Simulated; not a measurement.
Rf3+, 101 electrons, occupied as [Rn] 5f14 6d1 (not the ground configuration).

Method: scalar-relativistic Kohn-Sham, PBE, spin-polarised, spherical densities, point nucleus; open shells are filled with parallel spins first (spin-orbit coupling, left out, can overturn this in heavy ions); computed with a radial shooting solver on a logarithmic mesh with Libxc functionals.

Energy parts (hartree):
| part | energy |
|---|---|
| total | -38523.1496 |
| kinetic | 48609.1836 |
| electron-nucleus | -100476.1121 |
| Hartree | 13936.5408 |
| exchange-correlation | -592.7619 |

Orbitals (lengths in bohr, moments of r in powers of bohr; <r^-3> diverges for s and p1/2):
orbital  occ.  eigenvalue (hartree)  <r^-3>
1s down     1             -5819.019       -
1s up       1             -5819.019       -
2s up       1             -1144.255       -
2s down     1             -1144.255       -
2p up       3             -897.9694   81830
2p down     3             -897.9687   81830
3s up       1             -300.4781       -
3s down     1             -300.4780       -
3p up       3             -234.0454   20860
3p down     3             -234.0453   20860
3d up       5             -187.9702    2028
3d down     5             -187.9699    2028
4s up       1             -82.60093       -
4s down     1             -82.60046       -
4p up       3             -61.06989    5845
4p down     3             -61.06946    5845
4d up       5             -43.50687   529.7
4d down     5             -43.50634   529.7
4f up       7             -26.21212   123.3
4f down     7             -26.21167   123.3
5s up       1             -20.30999       -
5s down     1             -20.30884       -
5p up       3             -13.33488    1560
5p down     3             -13.33404    1560
5d up       5              -7.20003   120.3
5d down     5              -7.19928   120.3
6s up       1              -3.83119       -
6s down     1              -3.82226       -
6p up       3              -2.19706   244.6
6p down     3              -2.17760   247.6
5f up       7              -1.61571   16.37
5f down     7              -1.61075   16.46
6d up       1              -0.95152   9.375
6d down     0              -0.92142   9.523

The highest occupied level is 6d up at -25.892 eV. Spin moment in Bohr magnetons: 1. Summed over all electrons, <r^2> = 48.64 bohr^2, which gives a Langevin (diamagnetic) susceptibility term of -38.5 x 10^-6 cm^3/mol. The density falls to 0.001 e/bohr^3 at r = 3.46 bohr.

Timing: the run behind this took 0.39 s of wall time on one thread (processor not recorded).
